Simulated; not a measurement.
Kinetic energies: the exact non-interacting value of the Kohn-Sham orbitals and orbital-free approximations, as 100 (|E| - |E exact|)/|E exact|, negative where the magnitude is too small. Species: Rg [Rn] 5f14 6d10 7s1; Mn [Ar] 3d5 4s2; Xe51+ [He] 2s1; Cd2+ [Kr] 4d10. Method: non-relativistic Kohn-Sham, PBE, spin-polarised, spherical densities, point nucleus; computed with a radial shooting solver on a logarithmic mesh with Libxc functionals. Every spin shell is full or empty, so the densities are truly spherical. Functionals are evaluated on that one density, not self-consistently.

\begin{tabular}{lrrrr}
functional & Rg & Mn & Xe51+ & Cd2+ \\ \hline
exact (hartree) & 40074.9 & 1149.84 & 3225.08 & 5463.91 \\
Thomas-Fermi & -4.14 & -6.63 & -9.97 & -5.35 \\
TF + vW/9 & -0.62 & -0.77 & +0.29 & -0.67 \\
TF + vW/5 & +2.20 & +3.92 & +8.50 & +3.07 \\
LC94 & +0.04 & -0.02 & +0.10 & +0.08 \\
Thakkar & -0.86 & -0.39 & +0.27 & -0.55 \\
Pearson & -0.74 & -1.33 & -4.12 & -0.92 \\
LKT & +14.08 & +25.44 & +54.32 & +19.51 \\
DePristo-Kress & -0.20 & -0.09 & -0.19 & -0.08 \\
\end{tabular}

Time and hardware: 4 timed runs behind this took 0.15 to 0.74 s of wall time each, on one thread (processor not recorded).
